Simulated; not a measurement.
A set of 12 reactions (substitution), with CCSD(T)/CBS values in kJ/mol:

```json
{"reaction": "`Cc1ccccc1` + `[SH][Al]([Cl])[Cl]` → `C[S][Al]([Cl])[Cl]` + `c1ccccc1`", "ΔE": "26.7"}
{"reaction": "`CC(C)COC(=O)CCCl` + `CCCO` → `CCCOC(=O)CCCl` + `CC(C)CO`", "ΔE": "-3.8"}
{"reaction": "`[BH2][Al]([CH2]F)[O]C` + `O[SiH2]O` → `O[SiH2]OCF` + `[BH2][AlH][O]C`", "ΔE": "35.7"}
{"reaction": "`BCO/C=N/C` + `N[SiH3]` → `C/N=C/N[SiH3]` + `BCO`", "ΔE": "-5.8"}
{"reaction": "`N[CH2][GeH2][NH2]` + `O=CO` → `NCOC=O` + `[NH2][GeH3]`", "ΔE": "28.4"}
{"reaction": "`CN[SiH](C)F` + `CO[SiH2][SeH]` → `CO[SiH2][Se]C` + `CN[SiH2]F`", "ΔE": "49.6"}
{"reaction": "`C=[CH][GaH][F]` + `[OH][SnH3]` → `C=C[O][SnH3]` + `[F][GaH2]`", "ΔE": "55.6"}
{"reaction": "`COB(S)Cl` + `BN[SiH2]O` → `BN[SiH2]OC` + `OB(S)Cl`", "ΔE": "9.2"}
{"reaction": "`OC(F)[TeH]` + `C[SeH]` → `C[Se]C(O)F` + H₂Te", "ΔE": "1.4"}
{"reaction": "`CC(C)CF` + `CC(C)(C)N` → `CC(C)NC(C)(C)C` + `CF`", "ΔE": "50.3"}
{"reaction": "`C[N](C)[Sc]1234([N](C)C)[C@@H]5[C@H]1[C@H]2[C@@]3(C)[C@@H]54` + `C[NH][GeH3]` → `C[N](C)[GeH3]` + `C[N](C)[Sc]1234([N](C)C)[C@H]5[C@@H]1[C@@H]2[C@@H]3[C@H]54`", "ΔE": "36.2"}
{"reaction": "`C[C@]1(Cl)[SiH2][C@@H]1F` + `[CH3][Sn][OH]` → `C[O][Sn][CH3]` + `F[C@H]1[SiH2][C@@H]1Cl`", "ΔE": "70.3"}
```

Isolated molecules relaxed with PBE0-D4/def2-TZVP; ΔE leaves out vibrations. CCSD(T)/CBS is the MP2 limit (def2-TZVPP, def2-QZVPP) plus CCSD(T) − MP2 in def2-TZVPP, frozen cores. This one scheme is used for every species. Double bonds are as drawn, so ΔE can hold a change between cis and trans. Functionals use def2-TZVPP. B3LYP here is the variant with VWN-RPA as its local correlation; programs differ in this. Elements past krypton have def2 core potentials. For Ga, Ge, Sc, Se, Sn, Te outer-core shells are correlated without core-valence functions, which leaves a few kJ/mol of doubt a bond. Scalar relativity is left out up to krypton. One conformer a species, not always the lowest. Close contacts that the SMILES don't draw, and that count in the energies: O···B 1.68 Å in `BCO`; H···Sc 2.60 Å in `C[N](C)[Sc]1234([N](C)C)[C@@H]5[C@H]1[C@H]2[C@@]3(C)[C@@H]54`.

Task: Give the mean, mean absolute and largest difference (level minus CCSD(T)/CBS, kJ/mol) for: PBE-D4, r2SCAN-D4, PBE0-D4, ωB97M-V, B2PLYP, PBE, PBE0, B3LYP, HF/def2-TZVPP, MP2/def2-TZVPP, CCSD/def2-TZVPP, SCS-MP2/def2-QZVPP, HF/CBS(def2), MP2/CBS(def2). (An estimate is asked.)

Result: the program gave:
```csv
level,mean,mean absolute,largest
PBE-D4,-4.0,4.6,-17.4
r2SCAN-D4,-2.8,4.2,-16.2
PBE0-D4,-2.9,3.3,-13.9
ωB97M-V,-2.3,3.1,-11.1
B2PLYP,-2.0,3.6,-8.2
PBE,-3.4,5.2,-15.1
PBE0,-2.4,4.2,-11.9
B3LYP,-2.7,6.2,-15.2
HF/def2-TZVPP,-2.6,11.4,37.6
MP2/def2-TZVPP,-0.2,2.7,-7.2
CCSD/def2-TZVPP,-1.3,3.0,-6.4
SCS-MP2/def2-QZVPP,-0.6,1.0,-4.3
HF/CBS(def2),-2.9,11.7,38.3
MP2/CBS(def2),1.6,3.0,7.4
```

The largest T1 diagnostic in the set is 0.017, for `C[O][Sn][CH3]` (customary mark 0.02).

CCSD(T)/CBS is a level of theory with its own doubt, and the functionals carry their triple-zeta basis error, so these figures describe this set and don't rank the functionals.

Wall-clock times of runs on species here (3 to 32 atoms): PBE-D4/def2-TZVPP single point (48 runs), 0.3 to 30 s each on 2 to 11 threads, plus one NVIDIA H100 GPU for 8 of the runs; r2SCAN-D4/def2-TZVPP single point (48 runs), 0.6 to 24 s each on 2 to 11 threads, plus one NVIDIA H100 GPU for 8 of the runs; wB97M-V/def2-TZVPP single point (48 runs), 0.95 to 34 s each on 2 to 11 threads, plus one NVIDIA H100 GPU for 8 of the runs; MP2/def2-QZVPP single point (39 runs), 4.8 to 46 s each on 2 to 11 threads, plus one NVIDIA H100 GPU for 8 of the runs; CCSD(T)/def2-QZVPP single point (9 runs), 3 s to 8 min each on 2 to 4 threads, plus one NVIDIA H100 GPU for 4 of the runs; PBE0-D4/def2-TZVP vibrational analysis (30 runs), 1.5 s to 5.1 min each on 2 to 4 threads, plus one NVIDIA H100 GPU for 2 of the runs. They ran on various AMD EPYC, Arm Neoverse and Intel Xeon processors (where recorded). Some hosts and some GPUs were shared with other jobs. The program was a development build.
